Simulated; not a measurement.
A set of 12 reactions (redistribution), with CCSD(T)/CBS values in kJ/mol:

```
                                                                                                 reaction     ΔE
`[NH2][Al]([NH2])[Br]` + `[CH3][Mo](=[O])([F])=[S]` → `[NH2][Al]([F])[Br]` + `[CH3][Mo]([NH2])(=[O])=[S]`  -57.7
                       `[CH3][Ga]([F])[SiH3]` + `N=[CH][SnH3]` → `[CH3][GaH][F]` + `[SiH3]/N=[CH]\[SnH3]`  -12.6
  `[NH2][Al]([NH2])[Br]` + `[SiH3][O][Ga]([Br])[Br]` → `[NH2][Al]([NH2])[O][SiH3]` + `[Br][Ga]([Br])[Br]`  -42.8
                  `C=C[Si](C)(N)O` + `C[CH2][Al]([NH2])[F]` → `C=C[Si](C)(O)F` + `C[CH2][Al]([NH2])[NH2]`    7.9
                                `BC(=C)BO` + `O[Si](O)(O)[O][AlH2]` → `BO[Si](O)(O)O` + `C=[C]([AlH2])BO`   55.7
                         `CN([SiH2]O)[SiH2]Cl` + `[NH2][Mg][OH]` → `CN([SiH2]O)[SiH2]O` + `[NH2][Mg][Cl]`  -78.9
                                                      `NB[SiH2]O` + `FB1CC1Cl` → `NB[SiH2]Cl` + `OC1CB1F`   14.3
                      `C[CH2][AlH][CH3]` + `[BH2][AlH][O][SiH2]C` → `[BH2][AlH][AlH][CH3]` + `CCO[SiH2]C`  225.0
                          `[Cl][In]([Cl])[CH]1BO1` + `[F][GaH2]` → `[F][In]([Cl])[Cl]` + `[GaH2][CH]1BO1`   46.4
                                `C[Si](N)(N)S` + `[CH3][AlH][CH]=N` → `C[Si](C)(N)S` + `N=[CH][AlH][NH2]`  -37.0
                                                        `C#CSB[SiH2]C` + SiH₄ → `B[SiH2]C` + `C#CS[SiH3]`   23.5
                         `NB[SiH2]O` + `[CH3][AlH][CH2][GaH2]` → `O[SiH2][CH2][GaH2]` + `[CH3][AlH][BH]N`   -4.8
```

Gas-phase electronic energies from the program, PBE0-D4/def2-TZVP geometries. CCSD(T)/CBS is the MP2 limit (def2-TZVPP, def2-QZVPP) plus CCSD(T) − MP2 in def2-TZVPP, frozen cores. This one scheme is used for every species. DFT in def2-TZVPP. B3LYP here is the variant with VWN-RPA as its local correlation; programs differ in this. def2 core potentials past Kr. For Br, Ga, In, Mg, Mo, Sn outer-core shells are correlated without core-valence functions, which leaves a few kJ/mol of doubt a bond. Scalar relativity is left out up to krypton. Each species was taken in one conformer, which may not be the lowest. Close contacts that the SMILES don't draw, and that count in the energies: Ga···O 2.24 Å in `O[SiH2][CH2][GaH2]`.

**Question.** Give the mean, mean absolute and largest difference (level minus CCSD(T)/CBS, kJ/mol) for: B3LYP-D4, ωB97X-V, ωB97M-V, B2PLYP, r2SCAN, PBE0, HF/def2-TZVPP, MP2/def2-TZVPP, SCS-MP2/def2-TZVPP, CCSD/def2-TZVPP, HF/def2-QZVPP, MP2/def2-QZVPP, SCS-MP2/def2-QZVPP, CCSD/CBS(def2). (Best estimate.)

**Answer.** The calculation gave: 
```csv
level,mean,mean absolute,largest
B3LYP-D4,-1.2,4.3,-10.4
ωB97X-V,-0.8,3.6,12.1
ωB97M-V,0.2,3.7,9.4
B2PLYP,-0.1,3.6,-8.7
r2SCAN,0.7,4.9,14.3
PBE0,-0.7,6.9,-23.1
HF/def2-TZVPP,-8.7,13.1,-83.3
MP2/def2-TZVPP,3.8,6.3,24.2
SCS-MP2/def2-TZVPP,1.4,3.2,11.0
CCSD/def2-TZVPP,-1.5,3.4,-14.7
HF/def2-QZVPP,-8.5,13.5,-83.1
MP2/def2-QZVPP,4.0,6.3,22.8
SCS-MP2/def2-QZVPP,1.5,3.3,13.6
CCSD/CBS(def2),-1.3,2.4,-17.3
```

The largest T1 diagnostic in the set is 0.025, for `[CH3][Mo](=[O])([F])=[S]` (customary mark 0.02).

CCSD(T)/CBS is a level of theory with its own doubt, and the functionals carry their triple-zeta basis error, so these figures describe this set and don't rank the functionals.

Wall times of runs on species here (4 to 15 atoms): PBE0-D4/def2-TZVPP single point (46 runs), 0.45 to 16 s each on 2 to 4 threads, plus one NVIDIA H100 GPU for 5 of the runs; wB97X-V/def2-TZVPP single point (46 runs), 1.7 to 25 s each on 2 to 4 threads, plus one NVIDIA H100 GPU for 5 of the runs; CCSD(T)/def2-QZVPP single point (2 runs), 7 to 12 s each on 2 threads, plus one NVIDIA H100 GPU for one of the runs; wB97M-V/def2-TZVPP single point (46 runs), 2.2 to 36 s each on 2 to 4 threads, plus one NVIDIA H100 GPU for 5 of the runs; PBE0-D4/def2-TZVP relaxation (46 runs), 2 s to 3.8 min each on 2 to 4 threads, plus one NVIDIA H100 GPU for 9 of the runs; PBE0-D4/def2-TZVP vibrational analysis (38 runs), 9 s to 6 min each on 2 to 4 threads, plus one NVIDIA H100 GPU for 4 of the runs. They ran on various AMD EPYC, Arm Neoverse and Intel Xeon processors (where recorded). Some hosts and some GPUs were shared, so the times are rough. The program was a development build.
